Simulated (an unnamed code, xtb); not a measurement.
One start relaxed at several levels (xtb for GFN2-xTB, else the unnamed code in def2-TZVP; the unnamed code runs restricted): H6O3Si2 (intended: SMILES O[SiH2]O[SiH2]O), bond Si4-O5 stretched by 0.9 A.

```xyz
11

O     -0.4352    -0.9461     2.2745
Si     0.8303    -0.9361     1.1130
O      0.1705    -0.9273    -0.4775
Si    -0.4326     0.6628    -0.7453
O     -1.4319     0.8105    -3.1584
H     -0.5510     0.0037     2.5295
H      1.7164     0.2203     1.3332
H      1.6347    -2.1550     1.2818
H      0.6539     1.6481    -0.6186
H     -1.4940     0.9727     0.2259
H     -0.6610     0.6466    -3.7581
```
Charge 0, spin multiplicity 1.

Bonds are judged by distance (1.2 times the sum of covalent radii, 1.32 for bridging hydrogen, 1.5 where pieces are held stiffly; atoms across a flat four-ring of two O, N, S or halogen bridges, and doubly bridged s-block atoms, are not joined).

```
level                                                    first stationary point  lowering from it (kcal/mol)  final structure  point group  O–Si bonds (Å)  O–H bonds (Å)  Si–H bonds (Å)  lowest mode (cm⁻¹)  rough cost (core-s, shared machine)
--------  ---------------------------------------------------------------------  ---------------------------  ---------------  -----------  --------------  -------------  --------------  ------------------  -----------------------------------
GFN2-xTB  very flat minimum (lowest mode 15 cm⁻¹; its symmetry is not resolved)                          0.0       same bonds           C2           1.620          0.953  1.452 to 1.460                  15                                    -
PBE                                                                     minimum                          0.0       same bonds           C2  1.650 to 1.657          0.969  1.488 to 1.493                  28                                  300
PBE0                                                                    minimum                          0.0       same bonds           C2               …              …               …                  29                                  600
```

Question: Estimate the withheld PBE0 entries.

Answer: 
- PBE0, O–Si bonds (Å): 1.632 to 1.638
- PBE0, O–H bonds (Å): 0.958
- PBE0, Si–H bonds (Å): 1.478 to 1.483
